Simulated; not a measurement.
**Ligand exchange: C2H7BO + InH2(SH) → C2H7BS + InH2(OH)**

Species: C2H7BO `CCBO`, singlet; InH2(SH), singlet; C2H7BS `CCBS`, singlet; InH2(OH), singlet. The partners trade OH for SH: B–OH and In–SH bonds give way to B–SH and In–OH.

Shapes, held fixed at every level: PBE0-D4/def2-TZVP. Flexible molecules stand in one conformer, not always the lowest. Programs: an electronic-structure code. The zero-point and thermal change to 298 K, harmonic and unscaled (PBE0-D4/def2-TZVP), is -3.5 kJ/mol.

(1) Estimate ΔH(298 K) of this reaction.

## Answers

(1) The highest level, CCSD(T)/def2-TZVPP, gives ΔH(298 K) = +103.7 kJ/mol; the levels span +101.7 to +117.0. The column of differences is taken from that level and isn't an error. No measured value is set beside it here. For atoms past krypton def2 sets carry core potentials with scalar relativity. Outer-core shells of In are correlated, in sets that cover them unevenly. Core time is wall time times threads, on shared x86 and Arm servers, and rough.

```json
{"level": "r2SCAN-D4/def2-TZVPP", "kind": "meta-GGA", "ΔH(298 K) (kJ/mol)": "+101.7", "less CCSD(T)/def2-TZVPP": "-2.0", "core time (sum over the molecules)": "37 s"}
{"level": "BHLYP-D4/def2-TZVPP", "kind": "global hybrid", "ΔH(298 K) (kJ/mol)": "+114.5", "less CCSD(T)/def2-TZVPP": "+10.8", "core time (sum over the molecules)": "25 s"}
{"level": "PBE0-D4/def2-TZVPP", "kind": "global hybrid", "ΔH(298 K) (kJ/mol)": "+106.1", "less CCSD(T)/def2-TZVPP": "+2.4", "core time (sum over the molecules)": "24 s"}
{"level": "wB97X-V/def2-TZVPP", "kind": "range-separated hybrid", "ΔH(298 K) (kJ/mol)": "+103.4", "less CCSD(T)/def2-TZVPP": "-0.3", "core time (sum over the molecules)": "62 s"}
{"level": "B2PLYP/def2-TZVPP", "kind": "double hybrid", "ΔH(298 K) (kJ/mol)": "+104.0", "less CCSD(T)/def2-TZVPP": "+0.3", "core time (sum over the molecules)": "43 s"}
{"level": "CCSD(T)/def2-SVP", "kind": "coupled cluster or CI", "ΔH(298 K) (kJ/mol)": "+117.0", "less CCSD(T)/def2-TZVPP": "+13.3", "core time (sum over the molecules)": "31 s"}
{"level": "CCSD/def2-TZVPP", "kind": "coupled cluster or CI", "ΔH(298 K) (kJ/mol)": "+107.4", "less CCSD(T)/def2-TZVPP": "+3.7", "core time (sum over the molecules)": "–"}
{"level": "CCSD(T)/def2-TZVPP", "kind": "coupled cluster or CI", "ΔH(298 K) (kJ/mol)": "+103.7", "less CCSD(T)/def2-TZVPP": "0.0", "core time (sum over the molecules)": "4.7 min"}
```

Timing: 32 timed runs behind this (inputs of 5 to 11 atoms) took 0.95 s to 4.3 min of wall time each (median 5.5 s), on 2 threads of AMD EPYC 7R13 (where recorded), plus one NVIDIA H100 GPU for one of the runs. Among them: PBE0-D4/def2-TZVPP single point (4 runs), 0.96 to 5.5 s each on 2 threads; CCSD(T)/def2-SVP single point (4 runs), 0.95 to 8.1 s each on 2 threads; wB97X-V/def2-TZVPP single point (4 runs), 2.6 to 15 s each on 2 threads; PBE0-D4/def2-TZVP vibrational analysis (4 runs), 24 s to 4.3 min each on 2 threads. Each time covers all that its run computed. Some hosts and some GPUs were shared, and the program was a development build.
